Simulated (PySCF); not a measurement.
PySCF job for Si(F)(Cl)(OH)(OMe) (CH4ClFO2Si), SMILES O[Si](OC)(F)Cl, HF/def2-TZVP. Geometry optimised at PBE0-D3(BJ)/def2-SVP. One conformer was computed; it need not be the lowest.

```python
import numpy as np
from pyscf import gto, scf, dft, lo
from pyscf.data import radii
from pyscf.prop.polarizability import rks as pol

mol = gto.M(
    atom='''
    C    -2.14954429   -0.46286306    1.00203033
    O    -1.21712047    0.53129340    0.65626639
    Si    0.30303748    0.29459563    0.14484335
    O     1.20266204   -0.36261556    1.33979048
    F     0.88180227    1.72421250   -0.29274569
    Cl    0.35181662   -0.90451490   -1.51739917
    H    -1.83547825   -1.00921896    1.90673502
    H    -2.28836787   -1.18720589    0.18148008
    H    -3.11378571    0.02402688    1.20387582
    H     2.09093735   -0.66534417    1.12996239
    ''',
    basis='def2-TZVP',
    charge=0,
    spin=0,
    max_memory=1600,
    verbose=4,
)
mf = scf.RHF(mol).density_fit(auxbasis='def2-universal-jkfit')
mf.conv_tol = 1e-10
mf.max_cycle = 100
mf.kernel()
mf.analyze()

# [left out here: the lines that compute and print the populations, bond orders and multipoles]
```

It prints:

```
[...]
MO #165 energy= 3.90245571103109   occ= 0
MO #166 energy= 3.93562314259729   occ= 0
MO #167 energy= 3.95153452950724   occ= 0
MO #168 energy= 4.18489250381311   occ= 0
MO #169 energy= 4.25178417787951   occ= 0
MO #170 energy= 4.5127469597605    occ= 0
MO #171 energy= 4.51451719500804   occ= 0
MO #172 energy= 4.57180668479486   occ= 0
MO #173 energy= 4.69544198685826   occ= 0
MO #174 energy= 4.89478812467635   occ= 0
MO #175 energy= 5.56296961560582   occ= 0
MO #176 energy= 5.57371434793008   occ= 0
MO #177 energy= 5.6011996708677    occ= 0
MO #178 energy= 5.6174425433455    occ= 0
MO #179 energy= 5.67080511966937   occ= 0
MO #180 energy= 5.68490761545019   occ= 0
MO #181 energy= 5.79317488539286   occ= 0
MO #182 energy= 5.82495823994545   occ= 0
MO #183 energy= 5.85887843384437   occ= 0
MO #184 energy= 5.92185173669301   occ= 0
MO #185 energy= 6.23293501008353   occ= 0
MO #186 energy= 6.29117835324032   occ= 0
MO #187 energy= 6.46233343883956   occ= 0
MO #188 energy= 6.67882118546202   occ= 0
MO #189 energy= 6.84542918446773   occ= 0
MO #190 energy= 6.90025150680593   occ= 0
MO #191 energy= 7.001686761264     occ= 0
MO #192 energy= 7.01713199357224   occ= 0
MO #193 energy= 7.07591236310212   occ= 0
MO #194 energy= 7.08539069306934   occ= 0
MO #195 energy= 7.10392386296103   occ= 0
MO #196 energy= 7.20032208092972   occ= 0
MO #197 energy= 7.30117966028735   occ= 0
MO #198 energy= 7.36638206951745   occ= 0
MO #199 energy= 7.39267545236008   occ= 0
MO #200 energy= 7.39882190425086   occ= 0
MO #201 energy= 7.4115564720784    occ= 0
MO #202 energy= 7.441629718886     occ= 0
MO #203 energy= 7.47362119675419   occ= 0
MO #204 energy= 7.47763876419158   occ= 0
MO #205 energy= 7.53130613212805   occ= 0
MO #206 energy= 7.60442393467653   occ= 0
MO #207 energy= 7.73594722453839   occ= 0
MO #208 energy= 7.83155335969953   occ= 0
MO #209 energy= 8.95931113509979   occ= 0
MO #210 energy= 8.96747203847423   occ= 0
MO #211 energy= 9.21014782413643   occ= 0
MO #212 energy= 9.22919723960746   occ= 0
MO #213 energy= 9.40333447187253   occ= 0
MO #214 energy= 11.5209768014048   occ= 0
MO #215 energy= 11.5281058652101   occ= 0
MO #216 energy= 11.6950749948894   occ= 0
MO #217 energy= 12.4313079415546   occ= 0
MO #218 energy= 23.400243477298    occ= 0
MO #219 energy= 25.7325031896169   occ= 0
MO #220 energy= 45.0735503357302   occ= 0
MO #221 energy= 45.3801123711123   occ= 0
MO #222 energy= 58.7500291121593   occ= 0
 ** Mulliken pop on meta-lowdin orthogonal AOs  **
 ** Mulliken pop  **
pop of  0 C 1s            1.99999
pop of  0 C 2s            1.00390
pop of  0 C 3s            0.00331
pop of  0 C 4s            0.00153
pop of  0 C 5s            0.00010
pop of  0 C 2px           0.95573
pop of  0 C 2py           0.93215
pop of  0 C 2pz           1.09240
pop of  0 C 3px           0.00368
pop of  0 C 3py           0.00563
pop of  0 C 3pz           0.00381
pop of  0 C 4px           0.00059
pop of  0 C 4py           0.00056
pop of  0 C 4pz           0.00069
pop of  0 C 3dxy          0.00369
pop of  0 C 3dyz          0.00413
pop of  0 C 3dz^2         0.00224
pop of  0 C 3dxz          0.00221
pop of  0 C 3dx2-y2       0.00280
pop of  0 C 4dxy          0.00024
pop of  0 C 4dyz          0.00020
pop of  0 C 4dz^2         0.00014
pop of  0 C 4dxz          0.00012
pop of  0 C 4dx2-y2       0.00023
pop of  0 C 4f-3          0.00053
pop of  0 C 4f-2          0.00056
pop of  0 C 4f-1          0.00109
pop of  0 C 4f+0          0.00007
pop of  0 C 4f+1          0.00010
pop of  0 C 4f+2          0.00012
pop of  0 C 4f+3          0.00019
pop of  1 O 1s            1.99999
pop of  1 O 2s            1.59844
pop of  1 O 3s            0.00256
pop of  1 O 4s            0.00143
pop of  1 O 5s            0.00009
pop of  1 O 2px           1.53798
pop of  1 O 2py           1.68148
pop of  1 O 2pz           1.83199
pop of  1 O 3px           0.00329
pop of  1 O 3py           0.00381
pop of  1 O 3pz           0.00584
pop of  1 O 4px           0.00347
pop of  1 O 4py           0.00182
pop of  1 O 4pz           0.00214
pop of  1 O 3dxy          0.00362
pop of  1 O 3dyz          0.00149
pop of  1 O 3dz^2         0.00223
pop of  1 O 3dxz          0.00198
pop of  1 O 3dx2-y2       0.00298
pop of  1 O 4dxy          0.00030
pop of  1 O 4dyz          0.00012
pop of  1 O 4dz^2         0.00030
pop of  1 O 4dxz          0.00037
pop of  1 O 4dx2-y2       0.00033
pop of  1 O 4f-3          0.00019
pop of  1 O 4f-2          0.00015
pop of  1 O 4f-1          0.00007
pop of  1 O 4f+0          0.00019
pop of  1 O 4f+1          0.00028
pop of  1 O 4f+2          0.00020
pop of  1 O 4f+3          0.00027
pop of  2 Si 1s           2.00000
pop of  2 Si 2s           1.99978
pop of  2 Si 3s           0.66065
pop of  2 Si 4s           0.00910
pop of  2 Si 5s           0.00027
pop of  2 Si 2px          1.99999
pop of  2 Si 2py          1.99999
pop of  2 Si 2pz          1.99999
pop of  2 Si 3px          0.47695
pop of  2 Si 3py          0.45999
pop of  2 Si 3pz          0.51251
pop of  2 Si 4px          0.00985
pop of  2 Si 4py          0.01218
pop of  2 Si 4pz          0.01466
pop of  2 Si 5px          0.00279
pop of  2 Si 5py          0.00231
pop of  2 Si 5pz          0.00188
pop of  2 Si 6px          0.00010
pop of  2 Si 6py          0.00006
pop of  2 Si 6pz          0.00005
pop of  2 Si 3dxy         0.01323
pop of  2 Si 3dyz         0.01612
pop of  2 Si 3dz^2        0.01265
pop of  2 Si 3dxz         0.01605
pop of  2 Si 3dx2-y2      0.01565
pop of  2 Si 4dxy         0.00413
pop of  2 Si 4dyz         0.00550
pop of  2 Si 4dz^2        0.00401
pop of  2 Si 4dxz         0.00424
pop of  2 Si 4dx2-y2      0.00461
pop of  2 Si 4f-3         0.00203
pop of  2 Si 4f-2         0.00153
pop of  2 Si 4f-1         0.00176
pop of  2 Si 4f+0         0.00133
pop of  2 Si 4f+1         0.00141
pop of  2 Si 4f+2         0.00275
pop of  2 Si 4f+3         0.00114
pop of  3 O 1s            1.99999
pop of  3 O 2s            1.62828
pop of  3 O 3s            0.00265
pop of  3 O 4s            0.00161
pop of  3 O 5s            0.00011
pop of  3 O 2px           1.50261
pop of  3 O 2py           1.82908
pop of  3 O 2pz           1.80021
pop of  3 O 3px           0.00350
pop of  3 O 3py           0.00433
pop of  3 O 3pz           0.00312
pop of  3 O 4px           0.00213
pop of  3 O 4py           0.00190
pop of  3 O 4pz           0.00304
pop of  3 O 3dxy          0.00100
pop of  3 O 3dyz          0.00371
pop of  3 O 3dz^2         0.00376
pop of  3 O 3dxz          0.00453
pop of  3 O 3dx2-y2       0.00177
pop of  3 O 4dxy          0.00013
pop of  3 O 4dyz          0.00042
pop of  3 O 4dz^2         0.00041
pop of  3 O 4dxz          0.00042
pop of  3 O 4dx2-y2       0.00014
pop of  3 O 4f-3          0.00035
pop of  3 O 4f-2          0.00022
pop of  3 O 4f-1          0.00010
pop of  3 O 4f+0          0.00004
pop of  3 O 4f+1          0.00020
pop of  3 O 4f+2          0.00015
pop of  3 O 4f+3          0.00027
pop of  4 F 1s            1.99999
pop of  4 F 2s            1.84017
pop of  4 F 3s            0.00213
pop of  4 F 4s            0.00065
pop of  4 F 5s            0.00007
pop of  4 F 2px           1.92184
pop of  4 F 2py           1.82856
pop of  4 F 2pz           1.93149
pop of  4 F 3px           0.00187
pop of  4 F 3py           0.00074
pop of  4 F 3pz           0.00174
pop of  4 F 4px           0.00139
pop of  4 F 4py           0.00283
pop of  4 F 4pz           0.00132
pop of  4 F 3dxy          0.00293
pop of  4 F 3dyz          0.00241
pop of  4 F 3dz^2         0.00134
pop of  4 F 3dxz          0.00053
pop of  4 F 3dx2-y2       0.00293
pop of  4 F 4dxy          0.00047
pop of  4 F 4dyz          0.00038
pop of  4 F 4dz^2         0.00022
pop of  4 F 4dxz          0.00009
pop of  4 F 4dx2-y2       0.00047
pop of  4 F 4f-3          0.00006
pop of  4 F 4f-2          0.00004
pop of  4 F 4f-1          0.00005
pop of  4 F 4f+0          0.00004
pop of  4 F 4f+1          0.00001
pop of  4 F 4f+2          0.00004
pop of  4 F 4f+3          0.00010
pop of  5 Cl 1s           2.00000
pop of  5 Cl 2s           1.99995
pop of  5 Cl 3s           1.84786
pop of  5 Cl 4s           0.00161
pop of  5 Cl 5s           0.00013
pop of  5 Cl 2px          2.00000
pop of  5 Cl 2py          1.99999
pop of  5 Cl 2pz          1.99999
pop of  5 Cl 3px          1.93304
pop of  5 Cl 3py          1.81445
pop of  5 Cl 3pz          1.70614
pop of  5 Cl 4px          0.00097
pop of  5 Cl 4py          0.00118
pop of  5 Cl 4pz          0.00151
pop of  5 Cl 5px          0.00028
pop of  5 Cl 5py          0.00063
pop of  5 Cl 5pz          0.00095
pop of  5 Cl 6px          0.00009
pop of  5 Cl 6py          0.00024
pop of  5 Cl 6pz          0.00035
pop of  5 Cl 3dxy         0.00123
pop of  5 Cl 3dyz         0.01281
pop of  5 Cl 3dz^2        0.00666
pop of  5 Cl 3dxz         0.00271
pop of  5 Cl 3dx2-y2      0.00231
pop of  5 Cl 4dxy         0.00017
pop of  5 Cl 4dyz         0.00049
pop of  5 Cl 4dz^2        0.00042
pop of  5 Cl 4dxz         0.00031
pop of  5 Cl 4dx2-y2      0.00015
pop of  5 Cl 4f-3         0.00006
pop of  5 Cl 4f-2         0.00022
pop of  5 Cl 4f-1         0.00092
pop of  5 Cl 4f+0         0.00027
pop of  5 Cl 4f+1         0.00014
pop of  5 Cl 4f+2         0.00046
pop of  5 Cl 4f+3         0.00004
pop of  6 H 1s            0.89562
pop of  6 H 2s            0.00538
pop of  6 H 3s            0.00215
pop of  6 H 2px           0.00024
pop of  6 H 2py           0.00042
pop of  6 H 2pz           0.00118
pop of  7 H 1s            0.89894
pop of  7 H 2s            0.00528
pop of  7 H 3s            0.00211
pop of  7 H 2px           0.00014
pop of  7 H 2py           0.00073
pop of  7 H 2pz           0.00098
pop of  8 H 1s            0.87924
pop of  8 H 2s            0.00613
pop of  8 H 3s            0.00221
pop of  8 H 2px           0.00113
pop of  8 H 2py           0.00042
pop of  8 H 2pz           0.00009
pop of  9 H 1s            0.61083
pop of  9 H 2s            0.00824
pop of  9 H 3s            0.00569
pop of  9 H 2px           0.00112
pop of  9 H 2py           0.00135
pop of  9 H 2pz           0.00118
 [note: PySCF takes these on meta-Lowdin orbitals]
 ** Mulliken atomic charges  **
charge of    0C =     -0.02273
charge of    1O =     -0.68941
charge of    2Si =      1.72875
charge of    3O =     -0.80018
charge of    4F =     -0.54690
charge of    5Cl =     -0.33875
charge of    6H =      0.09501
charge of    7H =      0.09183
charge of    8H =      0.11078
charge of    9H =      0.37159
Dipole moment(X, Y, Z, Debye): -0.02327, -2.05197,  0.77564
Mulliken charges [-0.1192 -0.4638  1.1812 -0.6211 -0.3882 -0.3006  0.1172  0.113   0.1216
  0.3601] spin [0. 0. 0. 0. 0. 0. 0. 0. 0. 0.]
lowdin charges [-0.3089  0.0488 -0.316  -0.1232 -0.0272  0.2253  0.1031  0.1     0.1064
  0.1918] spin [0. 0. 0. 0. 0. 0. 0. 0. 0. 0.]
meta_lowdin charges [-0.0227 -0.6894  1.7288 -0.8002 -0.5469 -0.3387  0.095   0.0918  0.1108
  0.3716] spin [0. 0. 0. 0. 0. 0. 0. 0. 0. 0.]
IAO charges [-0.1053 -0.7262  1.8533 -0.8517 -0.5779 -0.364   0.122   0.1182  0.1407
  0.3911] spin [0. 0. 0. 0. 0. 0. 0. 0. 0. 0.]
bond order C1-O2: Mayer 0.866, Wiberg (Lowdin) 1.482
bond order C1-Si3: Mayer 0.041, Wiberg (Lowdin) 0.189
bond order O2-Si3: Mayer 1.172, Wiberg (Lowdin) 1.561
bond order Si3-O4: Mayer 1.149, Wiberg (Lowdin) 1.657
bond order Si3-F5: Mayer 1.020, Wiberg (Lowdin) 1.634
bond order Si3-Cl6: Mayer 1.079, Wiberg (Lowdin) 1.765
bond order C1-H7: Mayer 0.985, Wiberg (Lowdin) 0.944
bond order C1-H8: Mayer 0.983, Wiberg (Lowdin) 0.942
bond order C1-H9: Mayer 0.985, Wiberg (Lowdin) 0.944
bond order Si3-H10: Mayer 0.030, Wiberg (Lowdin) 0.107
bond order O4-H10: Mayer 0.854, Wiberg (Lowdin) 1.011
dipole / D [-0.0233 -2.052   0.7756] traceless quadrupole (Buckingham) / D A [[10.8306 -0.8833 -0.3574]
 [-0.8833 -6.012  -1.3347]
 [-0.3574 -1.3347 -4.8186]]
ESP charges [-0.2959 -0.2355  0.7698 -0.6244 -0.2824 -0.186   0.1521  0.1205  0.1477
  0.4341]
Isotropic polarizability 46.4765429976
Polarizability anisotropy 5.21404780007
 [note: both in bohr^3; PySCF takes this anisotropy from the diagonal elements only, so it depends on the orientation. The off-diagonal elements (xy 0.32, xz -2.21, yz 2.82) make the true anisotropy larger]
```

Self-consistency was reached.
